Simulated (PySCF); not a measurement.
Ga(OH)3(OH2) (GaH5O4), SMILES O.[OH][Ga]([OH])[OH] (of its parts, which are bonded in the computed structure), neutral, multiplicity 1. Atoms are numbered in the order given.

```xyz
10

Ga     0.1076     0.2029     0.0125
O      0.9463    -0.6329    -1.3638
H      1.9050    -0.6621    -1.2991
O      0.6004    -0.2915     1.6702
H      0.4642     0.3936     2.3315
O     -0.7012     1.7819    -0.1825
H     -0.8262     2.0285    -1.1039
O     -1.2386    -1.4027    -0.1540
H     -1.0877    -1.8273     0.7050
H     -0.6453    -1.8594    -0.7812
```
Charge 0, spin multiplicity 1.

The structure is a stationary point at PBE0-D3(BJ)/def2-SVP. The structure was generated by enumeration; whether it is a known compound was not checked. Other conformers were not sampled.

Level of theory: PySCF with PBE/def2-TZVP.

ESP charges are fitted to the potential on shells at 1.4 to 2.0 van der Waals radii. Atomic charges (e):

```csv
atom,IAO,Mulliken,ESP fit,Löwdin
Ga1,1.07,0.49,0.95,-0.23
O2,-0.78,-0.58,-0.79,-0.22
H3,0.36,0.31,0.39,0.16
O4,-0.78,-0.55,-0.83,-0.21
H5,0.36,0.31,0.43,0.17
O6,-0.75,-0.52,-0.76,-0.19
H7,0.36,0.30,0.40,0.17
O8,-0.60,-0.45,-0.58,-0.03
H9,0.39,0.35,0.39,0.19
H10,0.39,0.35,0.39,0.20
```
